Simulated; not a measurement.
A geometry optimisation was started from the structure below. SiH2(SiH3)2, start shape: trigonal monopyramidal, second arrangement of the ligands; pre-relaxed with PBE/def2-TZVP. The geometry shown is the pre-relaxed one.

```xyz
11

Si    -0.7190     0.0000    -0.6526
Si    -1.0520     0.0000     1.6722
H     -2.5091     0.0000     2.0160
H     -0.4181    -1.2141     2.2766
H     -0.4181     1.2141     2.2766
Si     1.5813     0.0000    -1.1859
H      2.4104     0.0000     0.0608
H      1.9373    -1.2153    -1.9832
H      1.9373     1.2153    -1.9832
H     -1.3750     1.2094    -1.2487
H     -1.3750    -1.2094    -1.2487
```
Charge 0, spin multiplicity 1.

**Question.** Where does a relaxation with frozen-core MP2/def2-TZVP, restricted as run take it?

**Answer.** After 6 energy evaluations the energy has fallen by 0.021 eV and the intended bonds are there, in a shape that is tetrahedral. The end point (Cs): first-order saddle, 101i cm⁻¹. The lowest imaginary mode moves mainly H8, H9, H7. The symmetry of the start probably held the run here.
Followed downhill from there, the structure relaxes by a further 0.043 eV and now the bonds are those of the previous point, in a shape that is tetrahedral (now against before: another conformation, H–Si–Si–Si torsions 59/60/179/180° against 0/59/120/180°). The end point (C2v): minimum.

Final distances Si1–Si2 2.347 Å, Si1–Si6 2.347 Å, Si1–H10 1.483 Å, Si1–H11 1.483 Å; angles at Si1 108, 110, 110, 110, 110, 110°.

Bonds are judged by distance (1.2 times the sum of covalent radii, 1.32 for bridging hydrogen, 1.5 where pieces are held stiffly; atoms across a flat four-ring of two O, N, S or halogen bridges, and doubly bridged s-block atoms, are not joined).
